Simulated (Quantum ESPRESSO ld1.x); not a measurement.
Input file for ld1.x (Quantum ESPRESSO 7.5):

```
 &input
    atom='Am',
    iswitch=1,
    rel=1,
    lsd=1,
    dft='SLA-VWN',
    config='[Hg] 5f1 6p2 7s0 6d0',
    verbosity='high',
    prefix='ld1',
    max_out_wfc=37,
    file_charge='ld1.rho',
 /
```

Command: `OMP_NUM_THREADS=1 ld1.x < ld1.in > ld1.out`

Output (excerpt):

```
     Program LD1 v.7.5 starts

     --------------------------- All-electron run ----------------------------

     scalar relativistic calculation

     atomic number is 95.00
     dft =SLA-VWN   lsd =1 sic =0 latt =0  beta=0.20 tr2=1.0E-14
     Exchange-correlation= SLA-VWN
                           (   1   2   0   0   0   0   0)
     mesh =2145 r(mesh) =  99.29777 a.u. xmin = -8.00 dx = 0.00800
     1 Ry =  13.60569312 eV, c = 137.03599908

     n l     nl                  e(Ry)          e(Ha)          e(eV)
     1 0     1S 1( 1.00)   -9244.332803466   -4622.166401733-125775.5552508
     2 0     2S 1( 1.00)   -1762.290718141    -881.145359070 -23977.1867045
     2 1     2P 1( 3.00)   -1448.734222091    -724.367111046 -19711.0332426
     3 0     3S 1( 1.00)    -460.887432666    -230.443716333  -6270.6929731
     3 1     3P 1( 3.00)    -374.602887371    -187.301443686  -5096.7319286
     4 0     4S 1( 1.00)    -130.706165744     -65.353082872  -1778.3479804
     4 1     4P 1( 3.00)    -102.553615022     -51.276807511  -1395.3130146
     3 2     3D 1( 5.00)    -303.725654550    -151.862827275  -4132.3980494
     5 0     5S 1( 1.00)     -40.812772801     -20.406386401   -555.2860622
     5 1     5P 1( 3.00)     -31.806620656     -15.903310328   -432.7511199
     4 2     4D 1( 5.00)     -75.633091104     -37.816545552  -1029.0406275
     6 0     6S 1( 1.00)     -16.686059898      -8.343029949   -227.0254104
     5 2     5D 1( 5.00)     -22.623230240     -11.311615120   -307.8047281
     4 3     4F 1( 7.00)     -47.577690876     -23.788845438   -647.3274616
     5 3     5F 1( 1.00)     -13.800649860      -6.900324930   -187.7674069
     6 1     6P 1( 2.00)     -13.783169631      -6.891584816   -187.5295763
     7 0     7S 1( 0.00)      -9.048688751      -4.524344376   -123.1136823
     6 2     6D 1( 0.00)     -10.632579708      -5.316289854   -144.6636166
     1 0     1S 2( 1.00)   -9244.320724457   -4622.160362229-125775.3909075
     2 0     2S 2( 1.00)   -1762.283124894    -881.141562447 -23977.0833931
     2 1     2P 2( 3.00)   -1448.724246641    -724.362123321 -19710.8975196
     3 0     3S 2( 1.00)    -460.867154763    -230.433577382  -6270.4170782
     3 1     3P 2( 3.00)    -374.581558497    -187.290779249  -5096.4417344
     4 0     4S 2( 1.00)    -130.685559919     -65.342779960  -1778.0676239
     4 1     4P 2( 3.00)    -102.532806643     -51.266403321  -1395.0299022
     3 2     3D 2( 5.00)    -303.707265231    -151.853632616  -4132.1478500
     5 0     5S 2( 1.00)     -40.744162220     -20.372081110   -554.3525677
     5 1     5P 2( 3.00)     -31.724677823     -15.862338912   -431.6362309
     4 2     4D 2( 5.00)     -75.610572498     -37.805286249  -1028.7342463
     6 0     6S 2( 1.00)     -16.476135632      -8.238067816   -224.1692453
     5 2     5D 2( 5.00)     -22.519342195     -11.259671098   -306.3912592
     4 3     4F 2( 7.00)     -47.551347120     -23.775673560   -646.9690365
     5 3     5F 2( 0.00)     -13.651272160      -6.825636080   -185.7350197
     6 1     6P 2( 0.00)     -13.561180605      -6.780590302   -184.5092617
     7 0     7S 2( 0.00)      -8.932109185      -4.466054593   -121.5275365
     6 2     6D 2( 0.00)     -10.429861133      -5.214930566   -141.9054899

     final scf error:  6.5E-15 reached in  26 iterations

     Etot =  -60676.590152 Ry,  -30338.295076 Ha, -825547.065362 eV
     Total magnetization:    3.00 Bohr mag.

     Ekin =   72511.260937 Ry,   36255.630469 Ha,  986565.964271 eV
     Encl = -153439.481874 Ry,  -76719.740937 Ha,-2087650.503331 eV
     Eh   =   21207.098579 Ry,   10603.549290 Ha,  288537.275299 eV
     Exc  =    -955.467794 Ry,    -477.733897 Ha,  -12999.801601 eV
```

Run on one thread of a shared host, so times are rough (Intel(R) Xeon(R) Processor @ 2.60GHz): 1.1 s of CPU time, 1.1 s wall, 26 iterations on 2145 mesh points.
